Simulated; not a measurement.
Q: Hs I, configuration [Rn] 5f14 6d6 7s2. Calculated with a radial shooting solver on a logarithmic mesh with Libxc functionals: scalar-relativistic Kohn-Sham, LDA (Slater exchange, Perdew-Wang correlation), spin-unpolarised, spherical densities, finite nucleus; Fermi nuclear charge, rms radius 5.97 fm (estimated from 0.836 A^(1/3) + 0.57 fm). Some entries of the table are withheld. Estimate them.

| orbital | occ. | eigenvalue (eV) | r(max) (bohr) | <1/r> (bohr^-1) |
|---|---|---|---|---|
| 1s | 2 | -174000.1 | 0.005810 | 170.4 |
| 2s | 2 | -34792.55 | 0.03685 | 40.27 |
| 2p | 6 | -26822.91 | 0.03348 | 29.84 |
| 3s | 2 | -9223.041 | 0.1060 | 14.49 |
| 3p | 6 | -7084.310 | 0.1133 | 11.65 |
| 3d | 10 | -5679.339 | 0.09359 | 10.55 |
| 4s | 2 | -2572.697 | 0.2349 | 6.350 |
| 4p | 6 | -1879.329 | 0.2599 | 5.265 |
| 4d | 10 | -1344.509 | 0.2625 | 4.725 |
| 4f | 14 | -832.2901 | 0.2218 | 4.376 |
| 5s | 2 | -638.0843 | 0.4704 | 2.995 |
| 5p | 6 | -409.2404 | 0.5345 | 2.481 |
| 5d | 10 | -218.1352 | 0.5903 | 2.106 |
| 6s | 2 | -105.0152 | 0.9523 | 1.320 |
| 6p | 6 | -47.4542 | 1.160 | 1.011 |
| 5f | 14 | -43.0823 | 0.6700 | (1) |
| 7s | 2 | (2) | 2.347 | 0.4553 |
| 6d | 6 | -5.3861 | 1.595 | 0.6250 |
| 7p | 0 | -1.2001 | 3.699 | 0.2643 |

A: 
(1) 5f <1/r> (bohr^-1): 1.628
(2) 7s eigenvalue (eV): -7.9156

The run behind this needed 0.22 s (wall time) on one thread (processor not recorded).
